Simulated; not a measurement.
Excited configurations of Ra IV: one electron is placed in a higher orbital outside [Hg] 6p4. The ground configuration is [Hg] 6p5. All-electron calculation, Dirac Kohn-Sham, PBE, spin-unpolarised, spherical densities, finite nucleus; open shells fill j = l - 1/2 first; Fermi nuclear charge, rms radius 5.7211 fm. Program: a radial shooting solver on a logarithmic mesh with Libxc functionals. Excitation = E - E(ground); binding = E(ion) - E, where the ion is the core of charge +4; n* = 4/sqrt(2 binding) in atomic units, and the quantum defect is n - n*.

| outer orbital | excitation (eV) | binding (eV) | quantum defect | <r> (bohr) |
|---|---|---|---|---|
| 5f5/2 | 18.816 | 23.637 | 1.965 | 1.935 |
| 6f5/2 | 29.925 | 12.528 | 1.831 | 5.131 |
| 7s1/2 | 18.120 | 24.332 | 4.009 | 3.517 |
| 7p1/2 | 22.228 | 20.225 | 3.719 | 3.994 |
| 7d3/2 | 28.892 | 13.561 | 2.993 | 5.542 |

The Delta-SCF ionisation energy is 42.453 eV (NIST Atomic Spectra Database: 41 eV, theoretical). Self-interaction in the functional shifts the binding energies and quantum defects, so they are the method's values and not measured ones. Spin polarisation and multiplet splitting are left out, so open shells lie too high by an amount that depends on their filling.

Beside tabulated values, note that spin-unpolarised runs miss the spin-polarisation part of the exchange energy of open shells.

Cost: 7 timed runs behind this took 0.18 to 0.2 s of wall time each (median 0.19 s), on one thread (processor not recorded).
